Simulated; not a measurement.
Mulliken charges of `C[Se][Ga]([F])[F]` from r2SCAN/def2-TZVPP (PBE0-D4/def2-TZVP geometry).

```csv
atom,x (Å),y (Å),z (Å),charge (e)
C1,-0.861,-0.633,0.986,-0.239
Se2,0.752,0.476,1.157,-0.105
Ga3,1.102,0.808,-1.072,0.739
F4,0.054,0.089,-2.269,-0.370
F5,2.396,1.759,-1.743,-0.359
H6,-0.673,-1.485,0.339,0.115
H7,-1.081,-0.976,1.995,0.104
H8,-1.688,-0.039,0.608,0.115
```

Problem. By hand: the dipole of these point charges (1 e Å = 4.8032 D).

Solution. Σ q r = (-0.323, -0.243, 0.632) e Å, of length 0.750 e Å = 3.60 D.

Problem. How does the dipole of the full density compare? (Best estimate.)

Solution. Computed: (-0.364, -0.269, 0.526) e Å, 3.33 D; the point charges give 1.08 times that, at 8° from its direction.

Point charges leave out the atoms' own dipoles, such as those of lone pairs, and Mulliken's split depends on the basis, so the close match here is no proof of good charges.

Wall-clock times of runs on this molecule (8 atoms): PBE0-D4/def2-TZVPP single point, 4.6 s; PBE0-D4/def2-TZVP relaxation, 43 s; PBE0-D4/def2-TZVP vibrational analysis, 3 min. They ran on 4 threads of Arm Neoverse V1. The hosts were shared, and the program was a development build.
